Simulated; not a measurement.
The bohrium ion Bh4+, configuration [Rn] 5f14 6d3 (the NIST ground configuration). Method: scalar-relativistic Kohn-Sham, BLYP, spin-polarised, spherical densities, point nucleus; open shells are filled with parallel spins first (spin-orbit coupling, left out, can overturn this in heavy ions); computed with a radial shooting solver on a logarithmic mesh with Libxc functionals.

Local quantities along the radius. ELF = 1/(1 + alpha^2) is the electron localisation function; alpha = (tau - tau_W)/tau_unif compares the Pauli kinetic energy density with that of the uniform gas (summed over spins). tau is taken from the large components.

```
   r/bohr * ELF (the largest magnitude, 1, reaches the edge; | marks zero)
0.0005463 |                                                      *
0.0007404 |                                                      *
 0.001011 |                                                      *
 0.001371 |                                                      *
 0.001858 |                                                      *
 0.002538 |                                                      *
  0.00344 |                                                      *
 0.004662 |                                                     *
 0.006318 |                                                   *
 0.008632 |                                        *
   0.0117 |                       *
  0.01585 |                  *
  0.02166 |                             *
  0.02935 |                                        *
  0.03978 |                                    *
  0.05392 |                    *
  0.07366 |                         *
  0.09983 |                                     *
   0.1353 |                        *
   0.1848 |                      *
   0.2505 |                                      *
   0.3395 |                       *
   0.4601 |                      *
   0.6286 |                                  *
   0.8519 |                         *
    1.155 |                           *
    1.577 |                           *
    2.138 |               *
    2.897 |    *
    3.926 *
    5.364 *
```

On this mesh the ELF has minima near r = 0.016, 0.063, 0.16, 0.40, 0.99 bohr, which separate the shells, and maxima near 0.034 (0.75), 0.100 (0.70), 0.25 (0.71), 0.63 (0.64), 1.3 (0.54).

The run behind this took 0.46 s of wall time on one thread (processor not recorded).
